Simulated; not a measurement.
Input (wB97X-V/def2-TZVPD):

Input:
```yaml
crystal:
  periodic: [false, false, false]
  atoms:
    - {symbol: Si, position_ang: [0.00296417, -0.00425740, 0.93626949]}
    - {symbol: Br, position_ang: [1.06311508, -1.61260081, -0.19795821]}
    - {symbol: Br, position_ang: [-1.06430074, 1.61430377, -0.17654958]}
basis:
  gaussian:
    orbitals: def2-TZVPD
hamiltonian:
  xc: {name: wB97X-V}
total_charge: 1
magnetization: {spin_polarized: true, initial_magnetization: 1}
```

End of the output:

```
integrals: 0.14 GiB planned
1196 factors; their error is unknown
integrals: 0.17 GiB planned
218 factors; integrals over basis functions are off by at most 1.4e-4 eV
mean field: 1.77 GiB planned
mean field evaluation 1: about -147945.9146 eV, gradient 1.7e1 eV
mean field evaluation 2: about -147946.3797 eV, gradient 1.9e1 eV
mean field evaluation 4: about -147947.9989 eV, gradient 6.6e-1 eV
mean field evaluation 8: about -147948.4329 eV, gradient 2.8e-1 eV
mean field evaluation 16: about -147948.4333 eV, gradient 4.1e-4 eV
mean field -147948.43333928 eV, -5437.0046421687 hartree, gradient 4.8e-5 eV, S^2 0.760055; 0 other end points of the search recorded, 0 dependent functions left out
reference -147948.43333773 eV, -5437.0046421115 hartree; 42, 41 occupied and 115, 116 virtual orbitals, 1196 factors
Total energy: -147948.43333773 eV, -5437.0046421115 hartree
```

This state (charge 1, doublet) is run at the relaxed geometry of the species with charge 0 and multiplicity 3.
